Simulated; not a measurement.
Re34+, configuration [Kr] 4d5. All-electron calculation, scalar-relativistic Kohn-Sham, PBE, spin-unpolarised, spherical densities, point nucleus. Program: a radial shooting solver on a logarithmic mesh with Libxc functionals.

Normalised radial functions P(r) = r R(r), r in bohr:

r             2p      3d       4p
0.00156   0.0397  0.0001   0.0114
0.002236  0.0723  0.0003   0.0207
0.003205  0.1312  0.0009   0.0374
0.00463   0.2393  0.0025   0.0682
0.006637  0.4244  0.0065   0.1205
0.009513  0.7345  0.0169   0.2071
0.01374   1.2352  0.0439   0.3439
0.0197    1.9338  0.1078   0.5244
0.02824   2.7726  0.2510   0.7101
0.0408    3.5137  0.5493   0.7796
0.05848   3.6864  1.0574   0.5266
0.08382   2.9903  1.7464  -0.1621
0.1211    1.6620  2.3501  -0.9709
0.1736    0.5609  2.3577  -0.9537
0.2488    0.0931  1.6063   0.3499
0.3595    0.0053  0.6288   1.7225
0.5152    0.0001  0.1196   1.4975
0.7385    0.0000  0.0081   0.4895
1.067     0.0000  0.0001   0.0471

2p: eigenvalue -12219.6 eV, 0 radial nodes, <r> = 0.0683 bohr, 90 % of the charge inside 0.111 bohr. 3d: eigenvalue -3240.5 eV, 0 radial nodes, <r> = 0.177 bohr, 90 % of the charge inside 0.274 bohr. 4p: eigenvalue -1641.9 eV, 2 radial nodes at r = 0.0781, 0.230 bohr, <r> = 0.420 bohr, 90 % of the charge inside 0.599 bohr.

Timing: the run behind this took 0.11 s (wall time) on one thread (processor not recorded).
